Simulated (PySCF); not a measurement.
Molfile (atoms numbered from 1):
```
C5H9NO2
     RDKit          3D

 17 17  0  0  0  0  0  0  0  0999 V2000
    1.6790    0.9794   -1.3596 O   0  0  0  0  0  0  0  0  0  0  0  0
    1.9885    0.3125   -0.3974 N   0  0  0  0  0  0  0  0  0  0  0  0
    3.1064   -0.0663   -0.1399 O   0  0  0  0  0  0  0  0  0  0  0  0
    0.8894   -0.1330    0.5320 C   0  0  0  0  0  0  0  0  0  0  0  0
    0.0801   -1.2344   -0.1714 C   0  0  0  0  0  0  0  0  0  0  0  0
   -1.0826   -0.4943   -0.8238 C   0  0  0  0  0  0  0  0  0  0  0  0
   -1.4546    0.5420    0.2337 C   0  0  0  0  0  0  0  0  0  0  0  0
   -0.1066    1.0047    0.8109 C   0  0  0  0  0  0  0  0  0  0  0  0
    1.4295   -0.4963    1.4128 H   0  0  0  0  0  0  0  0  0  0  0  0
   -0.2949   -1.9183    0.6073 H   0  0  0  0  0  0  0  0  0  0  0  0
    0.6943   -1.8344   -0.8590 H   0  0  0  0  0  0  0  0  0  0  0  0
   -0.7360    0.0058   -1.7411 H   0  0  0  0  0  0  0  0  0  0  0  0
   -1.9143   -1.1618   -1.0938 H   0  0  0  0  0  0  0  0  0  0  0  0
   -2.0470    1.3771   -0.1672 H   0  0  0  0  0  0  0  0  0  0  0  0
   -2.0606    0.0661    1.0225 H   0  0  0  0  0  0  0  0  0  0  0  0
   -0.1587    1.2234    1.8867 H   0  0  0  0  0  0  0  0  0  0  0  0
    0.2405    1.9165    0.3056 H   0  0  0  0  0  0  0  0  0  0  0  0
  1  2  2  0
  2  3  1  0
  2  4  1  0
  4  5  1  0
  5  6  1  0
  6  7  1  0
  7  8  1  0
  8  4  1  0
  4  9  1  0
  5 10  1  0
  5 11  1  0
  6 12  1  0
  6 13  1  0
  7 14  1  0
  7 15  1  0
  8 16  1  0
  8 17  1  0
M  CHG  2   2   1   3  -1
M  END
```

Geometry: PBE0-D3(BJ)/def2-SVP; GIAO shifts from PySCF 2.14, gas phase, non-relativistic, averaged over equivalent atoms.

At PBE0/pcSseg-1 (181 basis functions, 22 s wall time on 1 thread of an Arm Neoverse V1, shared host):
```tsv
atoms	δ (ppm)
O3	687.5
O1	635.2
N2	432.9
C4	88.0
C5/C8	35.9
C6/C7	28.2
H9	4.52
H11/H17	2.15
H12/H14	2.02
H10/H16	1.83
H13/H15	1.47
```

δ = σ(ref) − σ, references computed at the same level: $^{17}$O (σref 334.56) against H2O; $^{15}$N (σref 265.67) against NH3; $^{13}$C (σref 184.41), $^{1}$H (σref 31.27) vs TMS.

Predict the values at wB97X-D/pcSseg-1 on the same geometry.

Answers


```csv
atoms,δ at wB97X-D/pcSseg-1,change
O3,688.4,+0.9
O1,637.2,+2.0
N2,438.6,+5.7
C4,88.6,+0.6
C5/C8,35.5,-0.4
C6/C7,27.9,-0.3
H9,4.48,-0.04
H11/H17,2.11,-0.04
H12/H14,2.00,-0.02
H10/H16,1.79,-0.04
H13/H15,1.44,-0.03
```

Referencing at the same level of theory: H2O for $^{17}$O (333.19 ppm); $^{15}$N (263.98 ppm) against NH3; TMS for $^{13}$C (184.54 ppm) and $^{1}$H (31.38 ppm).

The largest change is at N2 (nitrogen bonded to C, 2 O). Cost: 181 basis functions, 29 s wall time on 1 thread of an Arm Neoverse V1, shared host. The order of the carbon signals is the same at both levels.

Unscaled 17O shifts of doubly bonded oxygen tend to come out too high, by tens of ppm or more. Experimental scales use liquid or dissolved standards, which lie at an offset from isolated NH3 (liquid NH3: subtract about 20 ppm) and H2O (liquid H2O: subtract about 36 ppm). Unscaled 15N shifts of sp2 nitrogen come out 20 to 40 ppm too high even then.
